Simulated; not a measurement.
All-electron atom: Ta XV in [Kr] 4d9.5 4f11 5s2 5p0.5 (fractional occupations, a model configuration). Calculated with a radial shooting solver on a logarithmic mesh with Libxc functionals: Dirac Kohn-Sham, OLYP, spin-unpolarised, spherical densities, point nucleus; open shells fill j = l - 1/2 first.

Normalised radial functions P(r) = r R(r) (large component), r in bohr:

```
   r/bohr * 5s1/2 (the largest magnitude, 1.2, reaches the edge; | marks zero)
0.0006898                             |*
0.0009054                             | *
 0.001188                             | *
  0.00156                             | *
 0.002048                             |  *
 0.002688                             |  *
 0.003556                             |   *
 0.004668                             |   *
 0.006127                             |    *
 0.008042                             |    *
  0.01056                             |    *
  0.01385                             |   *
  0.01819                             | *
  0.02387                            *|
  0.03133                         *   |
  0.04113                      *      |
  0.05441                     *       |
  0.07142                        *    |
  0.09375                             | *
   0.1231                             |        *
   0.1615                             |          *
    0.212                             |   *
   0.2783                    *        |
   0.3653             *               |
   0.4794                      *      |
   0.6293                             |            *
    0.826                             |                          *
    1.093                             |                        *
    1.435                             |            *
    1.883                             |   *
    2.472                             |*
    3.244                             *
```

5s1/2: eigenvalue -324.87 eV, 4 radial nodes at r = 0.0223, 0.0887, 0.230, 0.532 bohr, <r> = 0.955 bohr, 90 % of the charge inside 1.34 bohr.

Run time: the calculation behind this took 0.23 s (wall time) on one thread of Arm Neoverse N1. The host was shared, so the time is rough.
